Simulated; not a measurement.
`B[S][AlH2]` + `N[SiH2]CF` → `FC[SiH2][NH][AlH2]` + `BS`  (ligand exchange at the Al–S bond)

Gas-phase electronic energies from the program, PBE0-D4/def2-TZVP geometries. CBS: MP2 limit from def2 TZ/QZ plus the TZ coupled-cluster correction, frozen cores. This one scheme is used for every species. DFT in def2-TZVPP. B3LYP here is the variant with VWN-RPA as its local correlation; programs differ in this. Each species was taken in one conformer, which may not be the lowest. Close contacts that the SMILES don't draw, and that count in the energies: Al···F 2.01 Å in `FC[SiH2][NH][AlH2]`.

| level | ΔE (kJ/mol) | difference from CCSD(T)/CBS |
| --- | --- | --- |
| PBE-D4 | -19.7 | 9.3 |
| r2SCAN-D4 | -31.3 | -2.3 |
| PBE0-D4 | -20.5 | 8.5 |
| B3LYP-D4 | -27.5 | 1.5 |
| ωB97X-V | -28.8 | 0.2 |
| ωB97M-V | -31.0 | -2.0 |
| B2PLYP | -26.0 | 3.0 |
| PBE0 | -17.1 | 11.9 |
| HF/def2-TZVPP | -19.1 | 9.9 |
| SCS-MP2/def2-TZVPP | -29.3 | -0.3 |
| HF/def2-QZVPP | -21.0 | 8.0 |
| MP2/def2-QZVPP | -27.6 | 1.4 |
| SCS-MP2/def2-QZVPP | -28.2 | 0.8 |
| HF/CBS(def2) | -21.3 | 7.7 |
| MP2/CBS(def2) | -25.8 | 3.2 |
| CCSD/CBS(def2) | -27.4 | 1.6 |
| CCSD(T)/CBS | -29.0 | 0 |

Largest T1 diagnostic among the species: 0.015.

The D4 term adds −6.3 kJ/mol with B3LYP and −3.4 kJ/mol with PBE0; it sums over pairs of atoms, weighted by their polarisabilities, and B3LYP, whose exchange is more repulsive, gets the larger term. In def2-TZVPP, CCSD(T) changes the Hartree–Fock value by −12.5 kJ/mol (the triples alone add −1.6 kJ/mol) and MP2 changes it by −9.3 kJ/mol.

CCSD(T)/CBS has its own doubt, a few kJ/mol and more with outer-core shells, so smaller differences from it don't rank the levels.

Wall-clock times of runs on species here (5 to 12 atoms): PBE-D4/def2-TZVPP single point (4 runs), 0.66 to 3 s each on 2 to 4 threads; wB97X-V/def2-TZVPP single point (4 runs), 1.6 to 9.5 s each on 2 to 4 threads; CCSD(T)/def2-QZVPP single point, 12 s on 2 threads; CCSD(T)/def2-TZVPP single point (4 runs), 1.5 s to 2.9 min each on 2 to 4 threads. They ran on various AMD EPYC and Arm Neoverse processors. The hosts were shared with other jobs. The program was a development build.
